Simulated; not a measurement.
C₃H₉As, charge +1, doublet, geometry from GFN2-xTB (a state made from the parent by changing its charge; the spin is typed, not shown lowest); HF/cc-pVDZ.

The input:
Input:
```yaml
crystal:
  periodic: [false, false, false]
  atoms:
    - {symbol: C, position_ang: [-0.37747821, 1.81482726, -0.15372646]}
    - {symbol: As, position_ang: [-0.05226054, -0.05411573, 0.33937360]}
    - {symbol: C, position_ang: [1.78721248, -0.48046998, -0.18638596]}
    - {symbol: C, position_ang: [-1.24021117, -1.15881631, -0.76075002]}
    - {symbol: H, position_ang: [-0.18244450, 1.90767660, -1.22543407]}
    - {symbol: H, position_ang: [0.28877282, 2.47820117, 0.39624212]}
    - {symbol: H, position_ang: [-1.41002249, 2.09190232, 0.05472927]}
    - {symbol: H, position_ang: [1.86953803, -0.29770573, -1.26111200]}
    - {symbol: H, position_ang: [2.01391013, -1.52495551, 0.02356399]}
    - {symbol: H, position_ang: [2.49468098, 0.15316669, 0.34687288]}
    - {symbol: H, position_ang: [-1.02591539, -0.92532171, -1.80706447]}
    - {symbol: H, position_ang: [-1.05748557, -2.21693148, -0.57805978]}
    - {symbol: H, position_ang: [-2.28357480, -0.93345919, -0.54389215]}
basis:
  gaussian:
    orbitals: cc-pVDZ
hamiltonian:
  xc: hf
total_charge: 1
magnetization: {spin_polarized: true, initial_magnetization: 1}
```

It wrote (shortened):

```
Functional definition: HF
1109 factors; integrals over basis functions are off by at most 1.1e-3 eV
mean field evaluation 1: about -64017.4890 eV, gradient 2.7e1 eV
mean field evaluation 2: about -64017.5811 eV, gradient 2.7e1 eV
mean field evaluation 4: about -64021.8187 eV, gradient 2.4e0 eV
mean field evaluation 8: about -64021.8955 eV, gradient 2.3e-3 eV
mean field -64021.89552332 eV, -2352.7612648826 hartree, gradient 2.4e-5 eV, S^2 0.754234; 0 other end points of the search recorded, 0 dependent functions left out
reference -64021.89552332 eV, -2352.7612648826 hartree; 30, 29 occupied and 84, 85 virtual orbitals, 1109 factors
Total energy: -64021.89552332 eV, -2352.7612648826 hartree
```
